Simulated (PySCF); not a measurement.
AgCl (SMILES [Cl][Ag]), singlet, at a GFN2-xTB geometry (such geometries of metal compounds can be far from the true shape) (all electrons, no relativity).

Here is a job for PySCF.
```python
from pyscf import gto, scf, dft

mol = gto.Mole()
mol.atom = '''
    Ag   -0.00000000   -0.00000000   -0.58724977
    Cl    0.00000000    0.00000000    1.62357288
'''
mol.basis = '3-21g'
mol.verbose = 4
mol.build()

mf = dft.RKS(mol)
mf.xc = 'tpss'
mf.kernel()
```

Task: What does this run give for the Mulliken (on the basis functions themselves) charges in atom order, number of basis functions, HOMO-LUMO gap, total energy, nuclear repulsion energy, dipole moment?

Result: 
The Mulliken (on the basis functions themselves) charges in atom order is Ag1 0.41, Cl2 -0.41, the number of basis functions comes out as 49 and the HOMO-LUMO gap is 2.73 eV. The total energy comes out as -5633.7246 Eh. The nuclear repulsion energy is 191.2467 Eh. The dipole moment is 6.24 D.
